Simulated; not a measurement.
Values are calculated unless marked as measured or tabulated.
Sb2+, 49 electrons, occupied as [Kr] 4d10 5s2 6s1 (not the ground configuration).

Code: a radial shooting solver on a logarithmic mesh with Libxc functionals. Model: Dirac Kohn-Sham, OLYP, spin-unpolarised, spherical densities, point nucleus.

Energy parts (hartree):
part                        energy
total                  -6484.76242
kinetic                 6843.27889
electron-nucleus      -15705.99080
Hartree                 2550.56525
exchange-correlation    -172.61577

Orbitals (lengths in bohr, moments of r in powers of bohr; r(90%) holds 90 % of the orbital's charge):
| orbital | occ. | eigenvalue (hartree) | r(90%) |
|---|---|---|---|
| 1s1/2 | 2 | -1113.716 | 0.0511 |
| 2s1/2 | 2 | -170.2876 | 0.189 |
| 2p1/2 | 2 | -159.3814 | 0.169 |
| 2p3/2 | 4 | -150.1294 | 0.177 |
| 3s1/2 | 2 | -34.09140 | 0.486 |
| 3p1/2 | 2 | -29.63479 | 0.482 |
| 3p3/2 | 4 | -27.92482 | 0.498 |
| 3d3/2 | 4 | -20.06567 | 0.477 |
| 3d5/2 | 6 | -19.70952 | 0.482 |
| 4s1/2 | 2 | -6.31961 | 1.14 |
| 4p1/2 | 2 | -4.81093 | 1.22 |
| 4p3/2 | 4 | -4.49460 | 1.26 |
| 4d3/2 | 4 | -2.10428 | 1.55 |
| 4d5/2 | 6 | -2.05778 | 1.57 |
| 5s1/2 | 2 | -1.18488 | 2.94 |
| 5p1/2 | 0 | -0.84663 | 3.47 |
| 5p3/2 | 0 | -0.81063 | 3.59 |
| 6s1/2 | 1 | -0.42284 | 6.54 |
| 5d3/2 | 0 | -0.41007 | 5.49 |
| 5d5/2 | 0 | -0.40714 | 5.53 |

The highest occupied level is 6s1/2 at -11.506 eV. The configuration is held as typed, so some empty levels lie below it. The density falls to 0.001 e/bohr^3 at r = 4.90 bohr. Summed over all electrons, <r^2> = 54.04 bohr^2, which gives a Langevin (diamagnetic) susceptibility term of -42.8 x 10^-6 cm^3/mol.

Run on one thread of a shared host, so times are rough (Arm Neoverse V2): 0.15 s of CPU time, 0.15 s wall, 16 iterations on 2626 mesh points.
